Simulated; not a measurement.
Pr3+, configuration [Kr] 4d10 4f(5/2: 3, 7/2: 0) 5s2 5p(1/2: 2, 3/2: 3) (not the ground configuration). Calculated with a radial shooting solver on a logarithmic mesh with Libxc functionals: Dirac Kohn-Sham, relativistic LDA (MacDonald-Vosko exchange, VWN5 correlation), spin-unpolarised, spherical densities, finite nucleus; Fermi nuclear charge, rms radius 4.8919 fm.

Radial electron density D(r) = 4 pi r^2 rho(r):

| r (bohr) | D(r) (e/bohr) |
|---|---|
| 0.001291 | 4.546 |
| 0.001708 | 7.177 |
| 0.002261 | 11.15 |
| 0.002991 | 16.96 |
| 0.003957 | 25.10 |
| 0.005195 | 35.46 |
| 0.006873 | 48.31 |
| 0.009094 | 61.86 |
| 0.01203 | 73.24 |
| 0.01592 | 78.86 |
| 0.0209 | 77.08 |
| 0.02765 | 71.19 |
| 0.03658 | 70.45 |
| 0.04841 | 82.13 |
| 0.06405 | 98.46 |
| 0.08474 | 99.28 |
| 0.1112 | 82.83 |
| 0.1472 | 75.91 |
| 0.1947 | 87.20 |
| 0.2577 | 77.42 |
| 0.3409 | 43.66 |
| 0.4511 | 33.47 |
| 0.5921 | 38.69 |
| 0.7834 | 27.59 |
| 1.036 | 13.66 |
| 1.371 | 8.616 |
| 1.815 | 5.212 |
| 2.401 | 1.801 |
| 3.151 | 0.3130 |
| 4.17 | 0.02167 |
| 5.517 | 0.0005713 |

D(r) has 4 maxima, at r = 0.0170, 0.0746, 0.209, 0.583 bohr, and minima at 0.0327, 0.138, 0.423 bohr, inside which lie 2.01, 11.19, 29.07 electrons.

Time and hardware: the run behind this took 0.14 s of wall time on one thread (processor not recorded).
